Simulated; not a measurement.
Start from `BN([SiH2]C)[SiH](C)C` and change one atom or group to get `BN[SiH2]C`.

PBE0-D4/def2-TZVP geometries, multiplicity 1. Each molecule was computed in one conformer, which needn't be the lowest.

```tsv
property	`BN([SiH2]C)[SiH](C)C`
HOMO–LUMO gap (ωB97M-V/def2-TZVPP) / eV	11.67
HOMO energy (ωB97M-V/def2-TZVPP) / eV	-10.22
HOMO energy (B3LYP/def2-TZVPP) / eV	-7.76
HOMO–LUMO gap (PBE0/def2-TZVPP) / eV	7.63
size of the dipole moment (B3LYP/def2-TZVPP) / D	1.71
size of the dipole moment (ωB97M-V/def2-TZVPP) / D	1.71
```

Question: What does the change do to each property? (An estimate is asked.)

Answer: The calculation gave: 
```csv
property,`BN[SiH2]C`,shift
HOMO–LUMO gap (ωB97M-V/def2-TZVPP) / eV,12.32,0.65
HOMO energy (ωB97M-V/def2-TZVPP) / eV,-10.58,-0.36
HOMO energy (B3LYP/def2-TZVPP) / eV,-8.07,-0.31
HOMO–LUMO gap (PBE0/def2-TZVPP) / eV,8.22,0.59
size of the dipole moment (B3LYP/def2-TZVPP) / D,1.87,0.16
size of the dipole moment (ωB97M-V/def2-TZVPP) / D,1.87,0.16
```

With PBE0 the HOMO falls by 0.32 eV and the LUMO rises by 0.26 eV, so the gap widens by about 0.58 eV. PBE moves the HOMO by -0.29 eV and ωB97M-V by -0.36 eV. Dipoles are sizes alone; their direction can turn.

B3LYP here is the variant with VWN-RPA as its local correlation; programs differ in this.

Positive LUMOs are unbound, so they and the gaps depend on the basis.

Wall times of runs on species here (12 to 21 atoms): PBE0-D4/def2-TZVPP single point (2 runs), 5 to 9 s each on 2 to 4 threads, plus one NVIDIA H100 GPU for one of the runs; PBE0-D4/def2-TZVP vibrational analysis, 3.8 min on 2 threads. The processor was AMD EPYC 7R13 (where recorded). Some hosts and some GPUs were shared, and the program was a development build.
